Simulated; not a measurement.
A set of 12 reactions (ligand exchange), with CCSD(T)/CBS values in kJ/mol:

| reaction | ΔE |
| --- | --- |
| `C[BH][GeH2][Cl]` + `[NH2][AlH2]` → `CB[NH][AlH2]` + `[Cl][GeH3]` | -115.7 |
| `C[Si](C)(C)OBF` + H₂S → `FBS` + `C[Si](C)(C)O` | 79.3 |
| `C[SiH](Cl)[Al]([F])[Cl]` + HBr → `[F][Al]([Cl])[Br]` + `C[SiH2]Cl` | -153.2 |
| `NB(O)F` + H₂Te → `NB(F)[TeH]` + H₂O | 68.6 |
| `C[SiH2][SiH2][SiH2]F` + H₂S → `C[SiH2][SiH2]S` + `F[SiH3]` | -55.2 |
| `C[Se][GeH2][F]` + CH₃NH₂ → `C[NH][GeH2][F]` + `C[SeH]` | 39.9 |
| `C[SiH](Cl)[Al]([F])[Cl]` + CH₃SH → `C[S][Al]([F])[Cl]` + `C[SiH2]Cl` | -104.5 |
| `[SiH3][GeH2][GeH2][SiH2][GeH3]` + `C[SiH2]N` → `C[SiH2]N[SiH3]` + `[GeH3][SiH2][GeH2][GeH3]` | -30.2 |
| `C[SiH](F)S[SiH](O)O` + CH₃NH₂ → `CN[SiH](O)O` + `C[SiH](F)S` | 7.3 |
| `[AlH2][O][AlH2]` + `C[SeH]` → `C[Se][AlH2]` + `[OH][AlH2]` | 37.6 |
| `FCCC[SiH3]` + `CCS` → `CCS[SiH3]` + `CCCF` | -64.1 |
| `Cl[CH2][ZnH]` + `OC(F)F` → `FC(F)[O][ZnH]` + `CCl` | -96.9 |

Program: an electronic-structure code. Geometries: PBE0-D4/def2-TZVP. ΔE: electronic, gas phase. CBS: MP2 limit from def2 TZ/QZ plus the TZ coupled-cluster correction, frozen cores. This one scheme is used for every species. Functionals use def2-TZVPP. Elements past krypton have def2 core potentials. For Br, Ge, Se, Te outer-core shells are correlated without core-valence functions, which leaves a few kJ/mol of doubt a bond. Scalar relativity is left out up to krypton. One conformer a species, not always the lowest. Close contacts that the SMILES don't draw, and that count in the energies: H···Al 1.95 Å in `CB[NH][AlH2]`.

Give the mean, mean absolute and largest difference (level minus CCSD(T)/CBS, kJ/mol) for: PBE-D4, r2SCAN-D4, PBE0-D4, ωB97X-V, B2PLYP, PBE, PBE0, MP2/def2-TZVPP, SCS-MP2/def2-TZVPP, HF/def2-QZVPP, MP2/def2-QZVPP, SCS-MP2/def2-QZVPP, HF/CBS(def2), MP2/CBS(def2). (An estimate is asked.)

Computed: 
```
             level  mean  mean absolute  largest
            PBE-D4   5.5           10.1     24.0
         r2SCAN-D4   1.1            3.5      8.1
           PBE0-D4   3.9            7.1     14.1
           ωB97X-V   1.9            3.0      9.2
            B2PLYP   0.1            3.2     11.1
               PBE   4.7            9.1     21.1
              PBE0   2.9            6.5     11.1
    MP2/def2-TZVPP  -2.7            3.5     -8.2
SCS-MP2/def2-TZVPP  -2.3            5.0      9.7
     HF/def2-QZVPP  -3.1           14.4     31.5
    MP2/def2-QZVPP  -3.4            4.1     -9.5
SCS-MP2/def2-QZVPP  -3.1            4.8     -9.4
      HF/CBS(def2)  -3.2           14.5     31.5
     MP2/CBS(def2)  -3.6            4.8    -10.4
```

The largest T1 diagnostic in the set is 0.015, for `FC(F)[O][ZnH]` (customary mark 0.02).

CCSD(T)/CBS is a level of theory with its own doubt, and the functionals carry their triple-zeta basis error, so these figures describe this set and don't rank the functionals.

Wall-clock times of runs on species here (2 to 17 atoms): PBE-D4/def2-TZVPP single point (43 runs), 0.2 to 10 s each on 2 to 4 threads, plus one NVIDIA H100 GPU for 5 of the runs; wB97X-V/def2-TZVPP single point (43 runs), 0.45 to 28 s each on 2 to 4 threads, plus one NVIDIA H100 GPU for 5 of the runs; PBE0-D4/def2-TZVP relaxation (43 runs), 0.6 s to 4.9 min each on 2 to 4 threads, plus one NVIDIA H100 GPU for 6 of the runs; PBE0-D4/def2-TZVP vibrational analysis (36 runs), 0.8 s to 6.6 min each on 2 to 4 threads, plus one NVIDIA H100 GPU for 2 of the runs. They ran on various AMD EPYC, Arm Neoverse and Intel Xeon processors (where recorded). Some hosts and some GPUs were shared with other jobs. The program was a development build.
